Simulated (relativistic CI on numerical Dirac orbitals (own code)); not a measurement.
Calculated at this level of theory: Dirac-Coulomb-Breit CI, separate exchange-only KLI orbitals for each configuration, a model potential for QED, unscaled Slater integrals (own radial code, finite nucleus).

The strongest absorption lines from the ground level of an ion, among the configurations computed and to levels below about 532 eV (vacuum wavelength in nm, gf): 2.3304 (0.015), 2.3419 (0.43), 2.3644 (0.16), 2.3648 (0.8), 2.3742 (0.21), 4.0819 (1.4e-05), 4.0906 (7e-06), 4.1288 (7e-06).

**Question.** Which ion is it?
A. Fr35+
B. Th40+
C. Fr37+
D. Fr39+

**Answer.** C. Fr37+ has 50 electrons and the ground level 4s²4p⁶4d¹⁰4f⁴ ⁵I4; the strongest line goes to 4s²4p⁶4d¹⁰4f³5d ³H°4. The pattern of lines fixes the number of electrons, and along that sequence the line energies rise steadily with the charge (about as its square where n changes within one kind of shell, about linearly where n is kept but much faster in heavy ions where fine structure, which grows about as Z⁴, sets the gap, and irregularly where shells cross), which fixes Z. Configurations outside the model, such as inner-shell arrays, can give stronger lines. At this charge energies of transitions that change n are usually good to better than 1 %, and those within a shell (Δn = 0) to a few per cent. Terms inside the open d or f shell come out 10 to 20 % too wide with unscaled integrals.

LS names give the leading component of a level, which can be under half, so a name can repeat, a term be missing and a line seem to break the LS rules.

Cost: the calculation behind this took 2.3 s of wall time on one thread (processor not recorded).
